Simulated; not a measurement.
Ac+, 88 electrons, occupied as [Rn] 7s2. Calculated with a radial shooting solver on a logarithmic mesh with Libxc functionals: Dirac Kohn-Sham, BLYP, spin-unpolarised, spherical densities, finite nucleus; Fermi nuclear charge, rms radius 5.6697 fm.

Normalised radial functions P(r) = r R(r) (large component), r in bohr:

| r | 5d5/2 | 6p1/2 |
|---|---|---|
| 0.002362 | 0.0001 | 0.0196 |
| 0.003227 | 0.0003 | 0.0272 |
| 0.004444 | 0.0008 | 0.0384 |
| 0.00612 | 0.0020 | 0.0543 |
| 0.00836 | 0.0047 | 0.0753 |
| 0.01151 | 0.0110 | 0.1027 |
| 0.01586 | 0.0248 | 0.1330 |
| 0.02166 | 0.0524 | 0.1564 |
| 0.02983 | 0.1058 | 0.1560 |
| 0.04108 | 0.1955 | 0.1056 |
| 0.05612 | 0.3149 | -0.0062 |
| 0.07728 | 0.4262 | -0.1527 |
| 0.1064 | 0.4182 | -0.2225 |
| 0.1454 | 0.1751 | -0.0965 |
| 0.2002 | -0.2881 | 0.1866 |
| 0.2757 | -0.6306 | 0.3084 |
| 0.3767 | -0.4245 | 0.0219 |
| 0.5188 | 0.3335 | -0.4076 |
| 0.7144 | 1.0407 | -0.3675 |
| 0.9839 | 1.1266 | 0.2384 |
| 1.344 | 0.7153 | 0.7923 |
| 1.851 | 0.2732 | 0.8361 |
| 2.549 | 0.0592 | 0.4894 |
| 3.482 | 0.0068 | 0.1727 |
| 4.796 | 0.0003 | 0.0322 |
| 6.604 | 0.0000 | 0.0027 |
| 9.023 | 0.0000 | 0.0001 |
| 12.43 | 0.0000 | 0.0000 |

5d5/2: eigenvalue -83.991 eV, 2 radial nodes at r = 0.166, 0.458 bohr, <r> = 0.975 bohr, 90 % of the charge inside 1.43 bohr. 6p1/2: eigenvalue -31.814 eV, 4 radial nodes at r = 0.0553, 0.163, 0.382, 0.883 bohr, <r> = 1.80 bohr, 90 % of the charge inside 2.59 bohr.

Cost: the calculation behind this took 0.25 s (wall time) on one thread (processor not recorded).
